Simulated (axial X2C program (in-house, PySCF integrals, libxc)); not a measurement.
# Levels of DbS by electron attachment to DbS⁺ (EOM-EA-CCSD)

Computed with an in-house all-electron X2C program for linear molecules (integrals from PySCF): two-component X2C with atomic mean-field Coulomb and Gaunt terms, Gaussian nuclei, basis Db dyall-acv3z, S dyall-av3z with contracted cores.

R = 2.176 Å (near the PBE0 minimum at charge 0 of the determinant lowest at the starting distance; the state shown can have its own minimum elsewhere).

Hartree–Fock spinors of DbS⁺ (one of each Kramers pair; a window near the gap, which can cut inner shells):

```json
{"ω": "1/2", "occupied": "yes", "ε (eV)": "-29.83", "character": "64% S s, 14% Db d, 10% Db p"}
{"ω": "1/2", "occupied": "yes", "ε (eV)": "-17.80", "character": "65% S p, 13% Db d, 11% Db s"}
{"ω": "1/2", "occupied": "yes", "ε (eV)": "-16.30", "character": "54% S p, 28% Db d, 5% Db p"}
{"ω": "3/2", "occupied": "yes", "ε (eV)": "-16.03", "character": "59% S p, 28% Db d, 5% Db f"}
{"ω": "1/2", "occupied": "yes", "ε (eV)": "-15.06", "character": "43% Db s, 33% Db d, 13% S p"}
{"ω": "1/2", "occupied": "no", "ε (eV)": "-5.87", "character": "47% Db p, 39% Db d, 8% S p"}
{"ω": "3/2", "occupied": "no", "ε (eV)": "-5.71", "character": "91% Db d, 2% S p, 2% S d"}
{"ω": "5/2", "occupied": "no", "ε (eV)": "-5.09", "character": "96% Db d, 3% S d"}
{"ω": "3/2", "occupied": "no", "ε (eV)": "-4.79", "character": "53% Db d, 30% Db p, 11% S p"}
{"ω": "1/2", "occupied": "no", "ε (eV)": "-4.66", "character": "40% Db d, 39% Db p, 10% S p"}
{"ω": "1/2", "occupied": "no", "ε (eV)": "-3.08", "character": "36% Db p, 21% Db d, 14% S d"}
```

Levels of DbS obtained by attaching an electron to DbS⁺:

| Ω | binding energy (eV) | above lowest (cm⁻¹) | attached spinor | one-particle weight |
| --- | --- | --- | --- | --- |
| 3/2 | 7.304 | 0 | 92% Db dδ | 0.91 |
| 1/2 | 6.858 | 3595 | 34% Db dπ, 31% Db pπ, 13% Db pσ | 0.92 |
| 5/2 | 6.538 | 6177 | 96% Db dδ | 0.91 |
| 3/2 | 5.770 | 12368 | 50% Db dπ, 27% Db pπ, 12% S pπ | 0.92 |
| 1/2 | 5.440 | 15035 | 33% Db pσ, 23% Db dσ, 17% Db dπ | 0.93 |
| 1/2 | 3.895 | 27492 | 37% Db pπ, 17% Db dπ, 15% S dπ | 0.86 |
| 3/2 | 3.407 | 31427 | 48% Db pπ, 19% Db dπ, 13% S dπ | 0.76 |

Task: What is the splitting of the first π pair in the table, and is it regular or inverted?

Result: E(3/2) − E(1/2) = 12368 − 3595 = 8773 cm⁻¹ at EOM-EA-CCSD: regular, Ω = 1/2 lower. Splittings at this level can be off by ten to twenty per cent.

This point took 28 s on 1 thread of Arm Neoverse V2 (shared host).

Reference electrons by ω block (each with its −ω partner): 1/2: 34, 3/2: 17, 5/2: 7, 7/2: 2. 18 electrons of DbS⁺ correlated (inner shells frozen), 84 natural virtual spinors (a truncated set); levels can be off by some tenths of an eV. Roots sought by Ω: (1/2: 5, 3/2: 4, 5/2: 2, 7/2: 1); the list ends where they run out and leaves out roots under 60 % one-particle weight. The solver can skip a root, and states that need a further excitation, which the method places far too high, are missing though they may lie low or lowest. T1 of the reference 0.028 (Lee–Taylor). The reference was not checked to be the lowest state of its species. Number of frozen shells: Db 5 s, 4 p, 3 d, 2 f; S 2 s, 1 p. Large amplitudes in the reference (orbital relaxation or multireference character) lower the reliability.
